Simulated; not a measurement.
Geometry (Å), basis def2-TZVP:
```xyz
6

O     -1.15161    -0.07023     0.13971
H     -0.08967    -0.05080    -0.00592
H     -1.49646     0.62981     0.72351
H     -1.54048    -0.93730     0.35255
O      1.31228     0.15946    -0.17069
H      1.84132    -0.35557    -0.82227
```

Output of a run of the program:

```
Functional definition: PBE0
integrals: 0.01 GiB planned
478 factors; their error is unknown
mean field: 0.21 GiB planned
mean field evaluation 1: about -4135.5578 eV, gradient 6.1e1 eV
mean field evaluation 2: about -4129.4446 eV, gradient 7.2e1 eV
mean field evaluation 4: about -4146.4160 eV, gradient 3.4e0 eV
mean field evaluation 8: about -4146.4511 eV, gradient 4.4e-2 eV
mean field evaluation 16: about -4146.4561 eV, gradient 8.1e-4 eV
mean field evaluation 32: about -4146.3036 eV, gradient 8.5e-1 eV
mean field -4146.45613168 eV, -152.3794522704 hartree, gradient 1.4e-5 eV, S^2 0.753028; 2 other end points of the search recorded, 0 dependent functions left out
the calculation of the forces begins
reference -4146.45614781 eV, -152.3794528632 hartree; 10, 9 occupied and 76, 77 virtual orbitals, 478 factors
relax step   1: F+E_penalty+E_count = -4146.45613168 eV  Δ(F+E_penalty+E_count) = +0.000e0 eV  max|allowed force component| = 1.392e-1 eV/Å  Δτ_max = 0.0000 Å  (66 SCF iters, accepted)
these checks for a lower state are left out or cut short: starts, cluster_reference, orbital_swaps, neighbouring_geometries, increment
integrals: 0.01 GiB planned
478 factors; their error is unknown
mean field: 0.21 GiB planned
mean field -4146.45790323 eV, -152.3795173737 hartree, gradient 5.1e-6 eV, S^2 0.753010; 0 other end points of the search recorded, 0 dependent functions left out
the calculation of the forces begins
reference -4146.45791931 eV, -152.3795179646 hartree; 10, 9 occupied and 76, 77 virtual orbitals, 478 factors
relax step   2: F+E_penalty+E_count = -4146.45790323 eV  Δ(F+E_penalty+E_count) = -1.772e-3 eV  max|allowed force component| = 6.131e-2 eV/Å  Δτ_max = 0.0117 Å  (53 SCF iters, accepted)
these checks for a lower state are left out or cut short: starts, cluster_reference, orbital_swaps, neighbouring_geometries, increment
integrals: 0.01 GiB planned
478 factors; their error is unknown
mean field: 0.21 GiB planned
mean field -4146.45824767 eV, -152.3795300316 hartree, gradient 4.9e-6 eV, S^2 0.753003; 0 other end points of the search recorded, 0 dependent functions left out
the calculation of the forces begins
reference -4146.45826372 eV, -152.3795306215 hartree; 10, 9 occupied and 76, 77 virtual orbitals, 478 factors
relax step   3: F+E_penalty+E_count = -4146.45824767 eV  Δ(F+E_penalty+E_count) = -3.444e-4 eV  max|allowed force component| = 6.796e-2 eV/Å  Δτ_max = 0.0063 Å  (57 SCF iters, accepted)
these checks for a lower state are left out or cut short: starts, cluster_reference, orbital_swaps, neighbouring_geometries, increment
integrals: 0.01 GiB planned
478 factors; their error is unknown
mean field: 0.21 GiB planned
mean field evaluation 64: about -4146.4585 eV, gradient 7.5e-5 eV
mean field -4146.45851646 eV, -152.3795399095 hartree, gradient 4.7e-6 eV, S^2 0.753005; 0 other end points of the search recorded, 0 dependent functions left out
the calculation of the forces begins
reference -4146.45853250 eV, -152.3795404989 hartree; 10, 9 occupied and 76, 77 virtual orbitals, 478 factors
relax step   4: F+E_penalty+E_count = -4146.45851646 eV  Δ(F+E_penalty+E_count) = -2.688e-4 eV  max|allowed force component| = 4.617e-3 eV/Å  Δτ_max = 0.0070 Å  (51 SCF iters, accepted)
these checks for a lower state are left out or cut short: starts, cluster_reference, orbital_swaps, neighbouring_geometries, increment
integrals: 0.01 GiB planned
478 factors; their error is unknown
mean field: 0.21 GiB planned
mean field -4146.45852862 eV, -152.3795403562 hartree, gradient 1.7e-5 eV, S^2 0.753005; 0 other end points of the search recorded, 0 dependent functions left out
the calculation of the forces begins
reference -4146.45854466 eV, -152.3795409457 hartree; 10, 9 occupied and 76, 77 virtual orbitals, 478 factors
relax step   5: F+E_penalty+E_count = -4146.45852862 eV  Δ(F+E_penalty+E_count) = -1.216e-5 eV  max|allowed force component| = 1.361e-3 eV/Å  Δτ_max = 0.0029 Å  (50 SCF iters, accepted)
integrals: 0.01 GiB planned
478 factors; their error is unknown
mean field: 0.21 GiB planned
mean field evaluation 96: about -4146.4536 eV, gradient 4.4e-2 eV
mean field -4146.45852862 eV, -152.3795403562 hartree, gradient 8.5e-6 eV, S^2 0.753005; 3 other end points of the search recorded, 0 dependent functions left out
the calculation of the forces begins
reference -4146.45854466 eV, -152.3795409457 hartree; 10, 9 occupied and 76, 77 virtual orbitals, 478 factors
Total energy: -4146.45854466 eV, -152.3795409457 hartree
Atom 0 at    -1.144566    -0.069854     0.132634 Å, force    -0.001151    -0.000847     0.000655 eV/Å
Atom 1 at    -0.077560    -0.048359    -0.004611 Å, force     0.000301    -0.000084     0.000112 eV/Å
Atom 2 at    -1.490532     0.626040     0.715546 Å, force     0.000357     0.000005    -0.000585 eV/Å
Atom 3 at    -1.527756    -0.933861     0.354024 Å, force     0.000315     0.000568    -0.000386 eV/Å
Atom 4 at     1.300845     0.153428    -0.157238 Å, force     0.001364     0.000255     0.000194 eV/Å
Atom 5 at     1.814935    -0.352018    -0.823467 Å, force    -0.001185     0.000104     0.000010 eV/Å
Dipole moment:    -0.340358    -0.310773     0.088759 e Å
```

Q: Write an input that produces this run.

A: This is not unique; one that fits is 
Input:
```yaml
crystal:
  periodic: [false, false, false]
  atoms:
    - {symbol: O, position_ang: [-1.15161499, -0.07022744, 0.13970715]}
    - {symbol: H, position_ang: [-0.08967288, -0.05079669, -0.00592283]}
    - {symbol: H, position_ang: [-1.49646346, 0.62980952, 0.72351125]}
    - {symbol: H, position_ang: [-1.54047564, -0.93729943, 0.35255106]}
    - {symbol: O, position_ang: [1.31227691, 0.15945957, -0.17069134]}
    - {symbol: H, position_ang: [1.84131658, -0.35557039, -0.82226602]}
basis:
  gaussian:
    orbitals: def2-TZVP
hamiltonian:
  xc: {name: PBE0}
total_charge: 1
magnetization: {spin_polarized: true, initial_magnetization: 1}
relax: {f_tol: 0.003, max_steps: 100}
```
